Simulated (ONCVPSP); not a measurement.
# Logarithmic derivatives: plutonium, ONCV

ONCVPSP 4.0.1 input, shortened (lines: element, Z, core and valence counts, functional; n l f; lmax; l rc ep ncon nbas qcut; lloc lpopt rc5 dvloc0; l nproj debl; icmod fcfact rcfact), PBE, fully relativistic:

```
  Pu 94.00   13    5        4      upf
    1    0    2.00
    2    0    2.00
    2    1    6.00
    3    0    2.00
    3    1    6.00
    3    2   10.00
    4    0    2.00
    4    1    6.00
    4    2   10.00
    4    3   14.00
    5    0    2.00
    5    1    6.00
    5    2   10.00
    5    3    5.50
    6    0    2.00
    6    1    6.00
    6    2    0.50
    7    0    2.00
    3
    0    2.35    0.00    4    7    4.10
    1    2.90    0.00    4    7    5.80
    2    2.80    0.00    4    7    4.10
    3    1.45    0.00    5    9   13.00
    4    3    1.25    0.00
    0    3    0.70
    1    1    2.60
    2    2    3.50
    3    2    1.30
    0    0.00    0.00
```

Open shells are filled in proportion to 2j + 1.

The phase is arctan(r·R′/R) of the radial function R(r), unwrapped; energies in Ha, scanned from -3 to 5 Ha. A pole is an energy at which the radial function vanishes at the test radius. The pseudo phase is shifted by a multiple of π to meet the all-electron one at the reference energy, and phase errors are pseudo minus all-electron; the curves can meet again beyond the range given. Levels narrower than the energy grid can be missing from the lists of poles.

```json
{"channel": "s", "radius (bohr)": "2.38", "reference energy (Ha)": "-0.15", "poles, all-electron": "-1.67, 3.20", "poles, pseudo": "-1.67, 3.21", "unbroken range about the reference energy with phases within 0.05 rad": "the whole range", "phase error 1 Ha above the reference energy (rad)": "+0.000"}
{"channel": "p3/2", "radius (bohr)": "2.95", "reference energy (Ha)": "-0.78", "poles, all-electron": "-0.63, 2.37", "poles, pseudo": "-0.65, -0.55, 2.43", "unbroken range about the reference energy with phases within 0.05 rad": "below -0.6", "phase error 1 Ha above the reference energy (rad)": "-3.049"}
{"channel": "p1/2", "radius (bohr)": "2.95", "reference energy (Ha)": "-1.15", "poles, all-electron": "-1.08, 1.84", "poles, pseudo": "-1.08, 0.14, 2.24", "unbroken range about the reference energy with phases within 0.05 rad": "below -0.5", "phase error 1 Ha above the reference energy (rad)": "-0.614"}
{"channel": "d5/2", "radius (bohr)": "2.85", "reference energy (Ha)": "-0.06", "poles, all-electron": "0.61, 4.06", "poles, pseudo": "0.60, 4.04", "unbroken range about the reference energy with phases within 0.05 rad": "below 1.7", "phase error 1 Ha above the reference energy (rad)": "-0.003"}
{"channel": "d3/2", "radius (bohr)": "2.85", "reference energy (Ha)": "-0.08", "poles, all-electron": "0.52, 3.91", "poles, pseudo": "0.52, 3.90", "unbroken range about the reference energy with phases within 0.05 rad": "below 1.7", "phase error 1 Ha above the reference energy (rad)": "-0.003"}
{"channel": "f7/2", "radius (bohr)": "1.47", "reference energy (Ha)": "-0.11", "poles, all-electron": "1.32", "poles, pseudo": "1.32", "unbroken range about the reference energy with phases within 0.05 rad": "the whole range", "phase error 1 Ha above the reference energy (rad)": "-0.000"}
{"channel": "f5/2", "radius (bohr)": "1.47", "reference energy (Ha)": "-0.15", "poles, all-electron": "1.22", "poles, pseudo": "1.22", "unbroken range about the reference energy with phases within 0.05 rad": "the whole range", "phase error 1 Ha above the reference energy (rad)": "-0.000"}
```

Note: ghosts flagged at negative energy: p3/2 at -15.9 eV; GHOST(+) flagged for s at 61.2 eV, d5/2 at 136.2 eV, d3/2 at 155.6 eV. A true bound ghost makes a file unfit for plane-wave use.

Phases in the p1/2 channel:

```json
{"E (Ha)": "-2.98", "all-electron": "1.394", "pseudo": "1.394"}
{"E (Ha)": "-2.54", "all-electron": "1.371", "pseudo": "1.371"}
{"E (Ha)": "-2.10", "all-electron": "1.335", "pseudo": "1.335"}
{"E (Ha)": "-1.66", "all-electron": "1.258", "pseudo": "1.256"}
{"E (Ha)": "-1.22", "all-electron": "-0.498", "pseudo": "-0.508"}
{"E (Ha)": "-0.78", "all-electron": "-1.810", "pseudo": "-1.820"}
{"E (Ha)": "-0.34", "all-electron": "-2.038", "pseudo": "-2.150"}
{"E (Ha)": "0.10", "all-electron": "-2.809", "pseudo": "-4.608"}
{"E (Ha)": "0.54", "all-electron": "-4.187", "pseudo": "-5.866"}
{"E (Ha)": "0.98", "all-electron": "-4.520", "pseudo": "-7.457"}
{"E (Ha)": "1.42", "all-electron": "-4.642", "pseudo": "-7.702"}
{"E (Ha)": "1.86", "all-electron": "-4.715", "pseudo": "-7.798"}
{"E (Ha)": "2.30", "all-electron": "-4.777", "pseudo": "-7.861"}
{"E (Ha)": "2.74", "all-electron": "-4.858", "pseudo": "-7.919"}
{"E (Ha)": "3.18", "all-electron": "-5.031", "pseudo": "-7.997"}
{"E (Ha)": "3.62", "all-electron": "-6.065", "pseudo": "-8.177"}
{"E (Ha)": "4.06", "all-electron": "-7.477", "pseudo": "-9.428"}
{"E (Ha)": "4.50", "all-electron": "-7.683", "pseudo": "-10.672"}
{"E (Ha)": "4.94", "all-electron": "-7.758", "pseudo": "-10.846"}
```

The phases are scanned on a grid, which can step over a narrow ghost, so a range of agreement may be shorter than given.

The ONCVPSP run behind this took 14 s of wall time on one thread (processor not recorded).
